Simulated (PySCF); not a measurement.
aluminum atom (Al), doublet; DF-MP2/aug-cc-pVDZ in PySCF.

Starting point, a job that works:

Here is a job for PySCF.
```python
from pyscf import gto, scf, mp

mol = gto.Mole()
mol.atom = '''
    Al    0.00000000    0.00000000    0.00000000
'''
mol.basis = 'aug-cc-pvdz'
mol.spin = 1
mol.verbose = 4
mol.build()

mf = scf.UHF(mol)
mf = mf.density_fit(auxbasis='def2-universal-jkfit')
mf.kernel()

pt = mp.MP2(mf, frozen=5)
pt.kernel()
print('E(MP2) = %.10f' % pt.e_tot)
```

It converges to -241.90516 Eh.

Edit:
```diff
-pt = mp.MP2(mf, frozen=5)
+pt = mf.MP2(frozen=5)
 pt.kernel()
```

What does the program do after this edit?

frozen was passed through mf.MP2(...) on a density-fitted mean field. The run ends without an error, but with the wrong result: -241.90982 Eh against -241.90516 Eh for the correct input (-2.92 kcal/mol). Signs: MP2 correlation energy -0.0357 Eh in place of -0.0310 Eh.

Edit:
```diff
-pt = mp.MP2(mf, frozen=5)
+pt = mp.MP2(mf)
 pt.kernel()
+pt.frozen = 5
 print('E(MP2) = %.10f' % pt.e_tot)
```

What happens when this is run?

frozen was set behind kernel(). The run ends without an error, but with the wrong result: -241.90982 Eh against -241.90516 Eh for the correct input (-2.92 kcal/mol). Signs: MP2 correlation energy -0.0357 Eh in place of -0.0310 Eh.

Edit:
```diff
-pt = mp.MP2(mf, frozen=5)
+pt = mp.MP2(mf)
 pt.kernel()
```

Predict the outcome of the edited job.

frozen was left out, so core electrons are correlated in a valence basis. The run ends without an error, but with the wrong result: -241.90982 Eh against -241.90516 Eh for the correct input (-2.92 kcal/mol). Signs: MP2 correlation energy -0.0357 Eh in place of -0.0310 Eh.
